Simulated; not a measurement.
Input file:

```yaml
crystal:
  periodic: [false, false, false]
  atoms:
    - { symbol: Zn, position_ang: [-0.4484, -0.6793, -1.1313] }
    - { symbol: C, position_ang: [0.9841, 0.6515, 0.0862] }
    - { symbol: Cl, position_ang: [-1.4369, -1.6668, -2.7425] }
    - { symbol: H, position_ang: [-0.1479, 0.1544, 0.7455] }
    - { symbol: O, position_ang: [-1.2566, -0.4545, 0.8974] }
    - { symbol: H, position_ang: [1.6785, 0.6563, -0.7602] }
    - { symbol: H, position_ang: [1.5811, 0.2971, 0.9218] }
    - { symbol: H, position_ang: [0.6979, 1.6875, 0.2357] }
    - { symbol: H, position_ang: [-1.6517, -0.6463, 1.7473] }
basis:
  gaussian: { orbitals: def2-SVP }
hamiltonian:
  xc: pbe0
  dispersion: d4
relax:
  f_tol: 0.15
  max_steps: 25
  restrain:
    - { distance: [0, 4], at: 1.88, k: 30.0 }
    - { distance: [3, 1], at: 1.07, k: 30.0 }
    - { distance: [0, 1], at: 3.28, k: 30.0 }
    - { distance: [3, 4], at: 2.27, k: 30.0 }
```

Launched with:

```bash
$ dft run input.yaml --threads 2 --pin off --max-ram 3072MiB --backend cpu --events-out ev --progress --plain --runs-dir out
```

Hardware: 2 threads of Intel(R) Xeon(R) CPU @ 2.80GHz (Skylake/Cascade Lake) (shared host).

Problem. Roughly how long does this run take, and how much memory?

Solution. 33 s, with a peak of 0.25 GiB, for 12 ionic steps.
